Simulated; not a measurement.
Question: U82+, 10 electrons, occupied as [Ne] (the NIST ground configuration). Method: Dirac Kohn-Sham, PBE, spin-unpolarised, spherical densities, point nucleus; computed with a radial shooting solver on a logarithmic mesh with Libxc functionals. Some entries of the table are withheld. Estimate them.

| orbital | occ. | eigenvalue (eV) | <1/r> (bohr^-1) | <r> (bohr) |
|---|---|---|---|---|
| 1s1/2 | 2 | (1) | 123.2 | 0.01362 |
| 2s1/2 | 2 | (2) | 31.58 | 0.05569 |
| 2p1/2 | 2 | -29064.87 | 31.39 | 0.04504 |
| 2p3/2 | 4 | -25104.47 | 23.16 | 0.05487 |

Answer: 
(1) 1s1/2 eigenvalue (eV): -124442.2
(2) 2s1/2 eigenvalue (eV): -29707.66

The calculation behind this took 0.04 s (wall time) on one thread (processor not recorded).
